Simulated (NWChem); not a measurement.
```csv
,SMILES,formula,geometry optimised at
A,C=CBN,C2H6BN,PBE0/def2-SVP
B,[F][In]([F])[CH3],CH3F2In,PBE0/def2-SVP
C,[Cl][La]([Cl])[Cl],LaCl3,PBE0/def2-SVP
D,[CH3][Sc]([F])[F],CH3F2Sc,PBE0/def2-SVP
```

Rank by lowest singlet excitation energy, lowest first, as NWChem gives it at CAM-B3LYP/def2-SVPD, TDA; def2 core potentials past Kr. Flexible species stand in one conformer each, which need not be the lowest.

D (3.45 eV), C (5.14 eV), A (6.38 eV), B (6.77 eV)
